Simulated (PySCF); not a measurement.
Lowest singlet excitation (eV) of eight silicon and germanium compounds: TDDFT-PBE beside TDDFT-LC-ωPBE, computed with PySCF for isolated molecules in the bases named; differences from unrounded values. The eight are the first of their class met in an unordered collection, after screening for sound electronic states; none was chosen by its value. Each molecule has one DFT geometry for both levels.

```tsv
molecule	basis	TDDFT-LC-ωPBE	TDDFT-PBE	difference
C4H7FSi, SMILES C=C/C=C(\F)[SiH3]	def2-SVPD	5.74	5.11	-0.64
C4H7FSi, SMILES C=C=C[Si@H](C)F	def2-SVPD	5.58	5.08	-0.50
C2H8F2Si2, SMILES FC(F)C[SiH2][SiH3]	def2-SVPD	7.51	6.69	-0.82
C2H4FNOSi, SMILES O=C=N[SiH2]CF	def2-SVPD	7.28	6.50	-0.78
C4H7NSi, SMILES C/C(C#N)=C/[SiH3]	def2-SVPD	6.06	5.34	-0.72
C3H8OSi, SMILES C[SiH2]CC=O	def2-SVPD	4.32	4.17	-0.15
B(GeH3)2(H) (BGe₂H₇), SMILES [GeH3][BH][GeH3]	def2-SVPD	3.66	3.31	-0.36
CH8N2Si3, SMILES N1[SiH2]C=N[SiH2][SiH2]1	def2-SVPD	3.29	3.00	-0.30
```

TDDFT-PBE lies below TDDFT-LC-ωPBE in 8 and above it in 0 of the eight; the mean signed difference is -0.53 and the largest -0.82 eV.
